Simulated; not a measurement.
Trial structure: [H9Si4]+ (intended: bonds 9 H–Si, 3 Si–Si), torsions set: Si1-Si2-Si3-Si4 = 120 deg, Si2-Si3-Si4-H11 = 180 deg.

```xyz
13

Si     2.8375     1.1727    -0.0719
Si     0.6376     0.8538    -0.8450
Si    -0.5398    -1.1416    -0.2729
Si    -2.5173    -0.7587     0.9313
H      3.7816     0.0736     0.1657
H      3.6637     2.3245     0.3408
H      0.0451     2.1169    -0.3491
H      0.8925     1.1117    -2.2779
H     -0.6508    -1.8113    -1.5796
H      0.5233    -1.8997     0.4128
H     -3.1353    -2.0503     1.2157
H     -2.1342    -0.0896     2.1802
H     -3.4039     0.0982     0.1497
```
Charge +1, spin multiplicity 1.

**Question.** Where does a relaxation with PBE0/def2-TZVP, restricted take it?

**Answer.** After 37 energy evaluations the energy has fallen by 26.0 kcal/mol and it rearranges. Against the intended bonding: Newly counted as bonds: Si1–H10 (3.88 → 1.67 Å). The end point (C1): minimum.

Final geometry:
```xyz
13

Si     2.0346     0.3143     0.1433
Si     0.6058     1.4183    -1.3076
Si    -0.3904    -0.5524    -0.5508
Si    -2.1190    -0.6998     1.0514
H      3.0962    -0.5787    -0.3629
H      2.1467     0.7511     1.5504
H      0.0389     2.6614    -0.7513
H      1.0204     1.3977    -2.7227
H     -0.0966    -1.6918    -1.4542
H      0.9076    -0.8821     0.4654
H     -2.0089    -2.0311     1.6858
H     -1.8772     0.4172     1.9922
H     -3.3581    -0.5238     0.2608
```

Another start of this set ends 2.43 kcal/mol lower at this level (bonds 10 H–Si, 3 Si–Si; C1). Bonds are judged by distance (1.2 times the sum of covalent radii, 1.32 for bridging hydrogen, 1.5 where pieces are held stiffly; atoms across a flat four-ring of two O, N, S or halogen bridges, and doubly bridged s-block atoms, are not joined).

The first relaxation and Hessian took very roughly 10 core-minutes.
